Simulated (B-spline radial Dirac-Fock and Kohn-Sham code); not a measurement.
**Relativistic shifts of the levels of Sg²⁺**

System: Sg²⁺, [Rn] 5f14 6d3 7s1 (predicted ground configuration).

Both columns are ΔSCF binding energies of the configuration average from an atomic code on a B-spline grid: non-relativistic Hartree-Fock with a point nucleus, and Dirac-Fock with a finite nucleus and the Coulomb interaction alone, averaged over the two j levels with weights 2j+1.

```tsv
shell	Hartree-Fock (eV)	Dirac-Fock (eV)	shift (eV)	shift (%)
1s	135533.8	165990.5	+30456.72	+22.47
2s	24367.5	33030.7	+8663.25	+35.55
2p	23658.9	26693.0	+3034.04	+12.82
3s	6513.5	8794.8	+2281.35	+35.03
3p	6157.2	7043.2	+886.03	+14.39
3d	5498.0	5468.4	-29.66	-0.54
4s	1821.5	2481.7	+660.21	+36.25
4p	1647.5	1897.9	+250.38	+15.20
4d	1323.2	1312.6	-10.60	-0.80
4f	867.6	798.7	-68.84	-7.93
5s	450.1	630.5	+180.42	+40.08
5p	375.0	436.5	+61.52	+16.41
5d	239.7	231.3	-8.36	-3.49
5f	70.29	53.94	-16.36	-23.27
6p	60.13	68.68	+8.55	+14.21
6d	26.86	23.95	-2.92	-10.86
7s	19.17	24.14	+4.97	+25.91
```

Relativity binds 1s, 2s, 2p, 3s, 3p, 4s, 4p, 5s, 5p, 6p, 7s more strongly, among those listed most of all 5s in relative terms, and 3d, 4d, 4f, 5d, 5f, 6d more weakly, because the contracted s and p shells screen the nucleus better.

Values without a named source are computed, but for edge energies of neutral atoms, which are taken from tables.
